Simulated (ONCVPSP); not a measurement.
**Building the ONCV potential for Mn (Z = 25) (LDA (Perdew-Wang 92), scalar-relativistic).**

Mn, optimised norm-conserving Vanderbilt (ONCV), made with ONCVPSP 4.0.1 (LDA (Perdew-Wang 92), scalar-relativistic). Core [Ne], reference 3s2 3p6 3d6 4s1. Waves: 3s+4s: rc 1.55 bohr, ncon 4, nbas 9, qcut 9.4 1/bohr, 2 projectors; 3p: rc 1.45 bohr, ncon 4, nbas 8, qcut 8.8 1/bohr, 1 projector; 3d: rc 1.65 bohr, ncon 4, nbas 9, qcut 8.8 1/bohr, 1 projector. Local part: polynomial inside 1.35 bohr (lpopt 5, dvloc0 1 Ha). Core correction: Teter function fitted to the true core (icmod 2), fcfact 0.35.

All-electron outer shells of the reference configuration (LDA (PZ), scalar-relativistic, ld1.x):

```csv
shell,level (eV),outermost node (bohr),outermost maximum (bohr)
2p,-625.06,–,0.19
3s,-81.16,0.34,0.74
3p,-50.38,0.31,0.75
4s,-4.34,1.07,2.60
3d,-3.61,–,0.77
```

What the tests gave:

```json
{"Cutoffs needed": "32 Ha and 36 Ha (the cutoffs (Ha) at which the residual kinetic energy of the hardest occupied pseudo-wave falls to 1 and 0.1 mHa per electron)", "Ghost test": "no bound ghost flagged; no localised positive-energy state flagged", "Largest excitation error": "+111 meV (all-electron minus pseudo) for 3s2 3p6 3d4 4s2, out of 4 test configurations", "rms error of d²Exc/dni dnj": "2.89 mHa without and 0.83 mHa with the model core"}
```

Generation and tests took about 3.4 s on one core of a shared server CPU.
